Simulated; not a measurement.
Results at the PBE0-D4/def2-TZVP geometry: size of the dipole moment (ωB97M-V/def2-TZVPP) 2.06 D; HOMO–LUMO gap (B3LYP/def2-TZVPP) 7.19 eV; HOMO energy (B3LYP/def2-TZVPP) -6.71 eV.

Each molecule was computed in one conformer, which needn't be the lowest.

Problem. Which molecule gave them?
A. `[OH][Ge]([F])([F])[F]`
B. `C[O][GeH]([SH])[Cl]`
C. `[CH3][GeH]([F])[NH]C(C)(C)C`
D. `C[O][GeH]([OH])[O]C`

Solution. C. The others give `[OH][Ge]([F])([F])[F]`: 2.22, 8.72, -10.40; `C[O][GeH]([SH])[Cl]`: 0.83, 6.62, -7.65; `C[O][GeH]([OH])[O]C`: 1.64, 8.01, -7.84.

B3LYP here is the variant with VWN-RPA as its local correlation; programs differ in this.

Wall time of a run on species here: PBE0-D4/def2-TZVP vibrational analysis, 59 s. It ran on 4 threads of Arm Neoverse V1. Shared host; development build.
